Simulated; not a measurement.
Rh2+, configuration [Ar] 3d10 4s2 4p5.5 4d7.5 (fractional occupations, a model configuration).

Method: scalar-relativistic Kohn-Sham, SCAN, spin-polarised, spherical densities, finite nucleus; open shells are filled with parallel spins first (spin-orbit coupling, left out, can overturn this in heavy ions); meta-GGA in the generalised Kohn-Sham scheme; Fermi nuclear charge, rms radius 4.4945 fm; computed with a radial shooting solver on a logarithmic mesh with Libxc functionals.

Energy parts (eV):
| part | energy |
|---|---|
| total | -130159.305 |
| kinetic | 134803.177 |
| electron-nucleus | -313231.182 |
| Hartree | 52044.332 |
| exchange-correlation | -3775.632 |

Orbitals (lengths in bohr, moments of r in powers of bohr; <r^-3> diverges for s and p1/2; r(max) is where P^2 peaks):
| orbital | occ. | eigenvalue (eV) | <r^2> | <r^-3> | <1/r> | r(max) |
|---|---|---|---|---|---|---|
| 1s up | 1 | -23108.57 | 0.001439 | - | 47.05 | 0.02118 |
| 1s down | 1 | -23108.44 | 0.001439 | - | 47.05 | 0.02118 |
| 2s up | 1 | -3384.089 | 0.02372 | - | 10.67 | 0.1196 |
| 2s down | 1 | -3383.545 | 0.02371 | - | 10.67 | 0.1196 |
| 2p up | 3 | -3031.825 | 0.01870 | 3245 | 10.32 | 0.09580 |
| 2p down | 3 | -3031.322 | 0.01870 | 3246 | 10.32 | 0.09580 |
| 3s up | 1 | -629.1567 | 0.1737 | - | 3.723 | 0.3508 |
| 3s down | 1 | -628.8661 | 0.1737 | - | 3.722 | 0.3509 |
| 3p up | 3 | -512.2577 | 0.1766 | 567.0 | 3.540 | 0.3443 |
| 3p down | 3 | -511.8757 | 0.1765 | 566.4 | 3.539 | 0.3445 |
| 3d up | 5 | -326.3075 | 0.1639 | 76.49 | 3.307 | 0.2919 |
| 3d down | 5 | -325.6832 | 0.1638 | 76.45 | 3.306 | 0.2921 |
| 4s up | 1 | -108.1771 | 1.087 | - | 1.394 | 0.8843 |
| 4s down | 1 | -104.9087 | 1.083 | - | 1.399 | 0.8815 |
| 4p up | 3 | -75.0021 | 1.317 | 88.29 | 1.254 | 0.9448 |
| 4p down | 2.5 | -71.7062 | 1.320 | 88.87 | 1.256 | 0.9423 |
| 4d up | 5 | -27.5642 | 2.371 | 7.353 | 0.9414 | 1.120 |
| 4d down | 2.5 | -24.6820 | 2.516 | 7.107 | 0.9239 | 1.121 |

The highest occupied level is 4d down at -24.682 eV. The spin density at the nucleus is -1.700 e/bohr^3 (1s -0.329, 2s -0.750, 3s 1.388, 4s -2.008).

Timing: the run behind this took 0.2 s (wall time) on one thread (processor not recorded).
